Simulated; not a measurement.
The gradient vanishes at this geometry of C2H6N (charge +1).

```xyz
9

N      0.1883     0.4870     0.0661
C     -1.1017    -0.2278     0.0212
C      1.3468    -0.0387    -0.0754
H      0.1408     1.5002     0.2264
H     -1.9078     0.4949     0.1752
H     -1.1230    -0.9849     0.8153
H     -1.2143    -0.7087    -0.9587
H      1.4341    -1.1147    -0.2475
H      2.2365     0.5925    -0.0229
```
Charge +1, spin multiplicity 1.

**Question.** Is this stationary point a minimum or a saddle point for PBE-D3(BJ)/def2-TZVP, restricted? Give the evidence from the Hessian.

**Answer.** First-order saddle, 199i cm⁻¹. Harmonic wavenumbers (cm⁻¹): 199i, 441, 563, 901, 1011, 1051 (the lowest ones). The lowest imaginary mode moves mainly H5, H6, H7, H4, H8. Stepping along it and relaxing lowers the energy by 1.73 kcal/mol: the bonds are kept (that point against this one: another conformation, C–N–C–H torsions 0/121/180° against 0/60/180°), and the point group is then Cs (minimum). The finite-difference Hessian keeps the D3 coordination weights fixed. Another start of this set ends 12.5 kcal/mol lower than the final point (CC=[NH2+]; Cs).
